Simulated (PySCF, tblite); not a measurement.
Isomers of C7H7NO. All values are computed: GFN2-xTB (tblite) harmonic vibrations without scaling, gas phase. Errors from tens to a few hundred cm⁻¹ against measured bands are possible. One conformer each.

Electronic energies: PBE0/pcSseg-1 single points on the GFN2-xTB geometries (PySCF, gas phase).

```csv
SMILES,"electronic energy, lowest = 0 (kcal/mol)"
O=CN[C@]12C=C[C@H]1C=C2,70.5
C=N/C(C=O)=C/C#CC,73.2
CC(=O)c1ccncc1,0.0
C#C[C@@H]1C=C[C@@H]1NC=O,72.9
```

Question: How do GFN2-xTB zero-point energies change the relative energies?

Answer: 
| SMILES | ZPE (kcal/mol) | of it from modes above 1550 cm⁻¹ | electronic (kcal/mol) | with ZPE, lowest = 0 (kcal/mol) | lowest mode (cm⁻¹) | rings |
| --- | --- | --- | --- | --- | --- | --- |
| CC(=O)c1ccncc1 | 76.5 | 37.6 | 0.0 | 0.0 | 12 | 1 |
| O=CN[C@]12C=C[C@H]1C=C2 | 75.8 | 38.4 | 70.5 | 69.7 | 37 | 2 |
| C#C[C@@H]1C=C[C@@H]1NC=O | 74.7 | 39.3 | 72.9 | 71.1 | 37 | 1 |
| C=N/C(C=O)=C/C#CC | 72.8 | 40.3 | 73.2 | 69.5 | 28 | 0 |

The zero-point energies span 3.7 kcal/mol, from `C=N/C(C=O)=C/C#CC` to `CC(=O)c1ccncc1`. The lowest isomer stays, but the order above it changes.

Question: And how do the electronic energies of GFN2-xTB itself compare?

Answer: `CC(=O)c1ccncc1` 0.0; `O=CN[C@]12C=C[C@H]1C=C2` 56.1; `C#C[C@@H]1C=C[C@@H]1NC=O` 61.4; `C=N/C(C=O)=C/C#CC` 64.9 kcal/mol, lowest = 0. Against the energies above, taken from the same isomer `CC(=O)c1ccncc1`, the largest difference is 14.4 kcal/mol.

Question: What do entropy and thermal enthalpy add at 298.15 K and 1 bar (rigid rotor, harmonic oscillator, one conformer each)?

Answer: 
```csv
SMILES,point group,symmetry number,S (cal/(mol K)),H − H(0) (kcal/mol),ZPE + H − H(0) − TS (kcal/mol)
O=CN[C@]12C=C[C@H]1C=C2,C1,1,87.8,5.52,55.1
C#C[C@@H]1C=C[C@@H]1NC=O,C1,1,93.9,6.26,53.0
C=N/C(C=O)=C/C#CC,C1,1,102.1,7.20,49.6
```

Not tabulated: `CC(=O)c1ccncc1` (lowest mode only 12 cm⁻¹).

Wall time of the runs with 16 atoms in the input, where recorded: PBE0/pcSseg-1 NMR shielding in PySCF (4 runs), 20 s to 2.1 min each. They ran on one thread of Arm Neoverse V1 or Intel Xeon at 2.5 GHz (where recorded). Some hosts were shared, so the times are rough.
